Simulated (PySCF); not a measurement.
C₃H₉As, charge +1, doublet, geometry from GFN2-xTB (a state made from the parent by changing its charge; the spin is typed, not shown lowest), atoms displaced at random by about 0.03 Å a coordinate.

Here is a job for PySCF.
```python
from pyscf import gto, scf, dft

mol = gto.M(
    atom='''
C    -0.36165604    1.79623423   -0.10783922
As   -0.08009219   -0.07189280    0.28200806
C     1.79397895   -0.44758686   -0.17182564
C    -1.22225798   -1.12999982   -0.79999120
H    -0.14419447    1.97910748   -1.21222484
H     0.30656695    2.46188445    0.41604819
H    -1.39676168    2.11220058    0.06081854
H     1.91441894   -0.27268850   -1.16591495
H     2.01917551   -1.51051839    0.07364400
H     2.48830126    0.11460838    0.44038108
H    -1.04912626   -0.91848612   -1.79593427
H    -1.07577525   -2.21655009   -0.54786665
H    -2.24339814   -0.94838426   -0.52850118
''',
    basis='sto-3g',
    charge=1,
    spin=1,
    verbose=4,
)

mf = dft.UKS(mol)
mf.xc = 'pbe0'
mf.kernel()
g = mf.nuc_grad_method()
grad = g.kernel()
```

Task: Estimate the Mulliken (on the basis functions themselves) charges in atom order that PBE0/STO-3G, gradient run with PySCF returns for this input.

Result: C1 -0.35, As2 0.79, C3 -0.36, C4 -0.38, H5 0.14, H6 0.15, H7 0.14, H8 0.15, H9 0.14, H10 0.15, H11 0.15, H12 0.14, H13 0.15

Task: What number of basis functions does PBE0/STO-3G, gradient give?

Result: 42

Task: Estimate the HOMO energy that PBE0/STO-3G, gradient returns for this input.

Result: -12.16 eV

Task: What <S^2> does PBE0/STO-3G, gradient give?

Result: 0.751

These values belong to the state on which the SCF converged, which isn't shown to be the lowest.
